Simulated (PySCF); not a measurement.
Intended: H5GeSi, doublet, at a GFN2-xTB geometry, PBE/6-31G*, TDA run with PySCF.

PySCF was given this input:
```python
from pyscf import gto, scf, dft, tdscf

mol = gto.M(
    atom='''
Si    1.58178151   -0.15271127    0.23030646
Ge   -0.70706462    0.06724412   -0.07025215
H     2.36120287    0.95916663   -0.32059560
H     2.14218053   -1.39861284   -0.29931127
H    -1.50706034   -0.33796656    1.13732684
H    -1.15676716    1.47868770   -0.31507608
H    -1.35842909   -0.71512920   -1.17856543
''',
    basis='sto-3g',
    spin=1,
    verbose=3,
)

mf = dft.UKS(mol)
mf.xc = 'pbe'
mf.kernel()
td = mf.TDA()
td.nstates = 5
td.kernel()
td.analyze()
```

Output, abridged:

```
converged SCF energy = -2341.58944671109  <S^2> = 0.75120747  2S+1 = 2.0012071
Excitation energies (eV)
[3.02558804 3.03959987 3.05872742 3.08439623 3.73971477]

** Excitation energies and oscillator strengths **
Excited State   1:      3.02559 eV    409.79 nm  f=0.0000
Excited State   2:      3.03960 eV    407.90 nm  f=0.0000
Excited State   3:      3.05873 eV    405.35 nm  f=0.0001
Excited State   4:      3.08440 eV    401.97 nm  f=0.0007
Excited State   5:      3.73971 eV    331.53 nm  f=0.0233
```

**Question.** Diagnose this run.

**Answer.** A minimal basis was used for excited states. The run ends without an error and gives excitation energies of 3.03, 3.04, 3.06, 3.08, 3.74 eV, where the correct input gives 3.96, 4.47, 4.74, 4.88, 4.98 eV. Mend: 6-31G*.
```diff
 ''',
-    basis='sto-3g',
+    basis='6-31g*',
     spin=1,
```
